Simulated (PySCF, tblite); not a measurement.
Species: C2H12GeN2Si.
SMILES: `CN([SiH3])[CH2][GeH2][NH2]`

Jobs on this species (18 atoms, 84 electrons) with PySCF (density fitting) and tblite. Hardware of each: Arm Neoverse N1, one thread (shared host). The host was shared with other jobs, so the times are rough.

Problem. Rank these jobs by wall time, shortest first.
A. wB97X-D/def2-SVPD; 8 singlets by full TDDFT, 3 Tamm–Dancoff triplets, polarisability, density and orbital grids written; 238 basis functions
C. PBE0/pcSseg-1; shieldings, charges and field gradients, density and orbital grids written; 193 basis functions

Solution. C (74 s), A (2.1 min).

All jobs:

```json
{"level and settings": "GFN2-xTB", "work": "Hessian by finite differences", "basis functions": "–", "SCF cycles": "–", "wall time": "–"}
{"level and settings": "GFN2-xTB", "work": "L-BFGS relaxation", "basis functions": "–", "SCF cycles": "–", "wall time": "–"}
{"level and settings": "PBE0/pcSseg-1", "work": "shieldings, charges and field gradients, density and orbital grids written", "basis functions": "193", "SCF cycles": "12", "wall time": "74 s"}
{"level and settings": "wB97X-D/def2-SVPD", "work": "8 singlets by full TDDFT, 3 Tamm–Dancoff triplets, polarisability, density and orbital grids written", "basis functions": "238", "SCF cycles": "12", "wall time": "2.1 min"}
```
